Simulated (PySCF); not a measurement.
Unrelated species, one level of theory. Theory: TDDFT CAM-B3LYP/def2-SVPD, vertical, gas phase, core orbitals frozen in the response in PySCF 2.14.0, density-fitted response routines. Geometries: GFN2-xTB; one conformer of each isolated species. Triplets are in the Tamm–Dancoff approximation. 'Strongest' means the level of largest summed f among the lowest 8 singlets; it needn't be the same kind of state in each.

Question: Rank by computed energy of the strongest computed level, lowest first.
A. `C([SiH3])[SiH2]C#CC#N`
B. `C#CC1=C[Si@@](C#C)([SiH2]1)F`
C. `CCC[SiH2]C=O`
D. `F[C@@H]1CO[C@H](O[SiH3])O1`
E. `C#C[C@]1(CF)[C@@H]2C[C@@H]21`

Answer: B (5.20 eV), C (7.35 eV), E (7.59 eV), A (7.77 eV), D (8.72 eV).

```csv
SMILES,strongest (eV),T1 (eV),first f ≥ 0.01 (nm),LUMO (eV),α (au),S1 mainly
C#CC1=C[Si@@](F)(C#C)[SiH2]1,5.20,3.37,238,-0.73,122.1,H-1→L (79%)
CCC[SiH2]C=O,7.35,2.56,191,-0.21,78.8,H→L (96%)
C#C[C@]1(CF)[C@@H]2C[C@@H]21,7.59,5.40,183,1.49,74.7,H→L+1 (48%)
N#CC#C[SiH2]C[SiH3],7.77,4.03,170,-0.67,107.1,H→L+1 (45%)
F[C@@H]1CO[C@H](O[SiH3])O1,8.72,7.36,149,1.07,69.8,H-1→L (53%)
```

H and L stand for HOMO and LUMO.

- `C#CC1=C[Si@@](F)(C#C)[SiH2]1`: Löwdin shares by element: HOMO carbon 85% or more; LUMO carbon 68% or more (atoms not listed hold the other 32%).
- `CCC[SiH2]C=O`: Löwdin shares by element: HOMO oxygen 51%, carbon 21% or more, silicon 12%, hydrogen 10% or more; LUMO carbon 38% or more, oxygen 34%, silicon 11%, hydrogen 7% or more.
- `C#C[C@]1(CF)[C@@H]2C[C@@H]21`: Löwdin shares by element: HOMO carbon 83% or more (atoms not listed hold the other 17%); LUMO carbon 36% or more, hydrogen 15% or more (atoms not listed hold the other 48%).
- `N#CC#C[SiH2]C[SiH3]`: Löwdin shares by element: HOMO carbon 61% or more, nitrogen 17% (atoms not listed hold the other 22%); LUMO carbon 60% or more, nitrogen 19% (atoms not listed hold the other 21%).
- `F[C@@H]1CO[C@H](O[SiH3])O1`: Löwdin shares by element: HOMO oxygen 66%, carbon 9% or more (atoms not listed hold the other 25%); LUMO silicon 26%, hydrogen 9% or more, oxygen 8% or more, carbon 7% or more (atoms not listed hold the other 49%).

Without π bonds the low states are Rydberg-like; a valence basis with one diffuse set may place them up to an eV too high.

Timing: 5 timed runs behind this (TDDFT CAM-B3LYP/def2-SVPD; inputs of 14 to 16 atoms) took 40 s to 2.1 min of wall time each (median 71 s), on one thread of Arm Neoverse N1 or Arm Neoverse V2. The hosts were shared, so the times are rough.
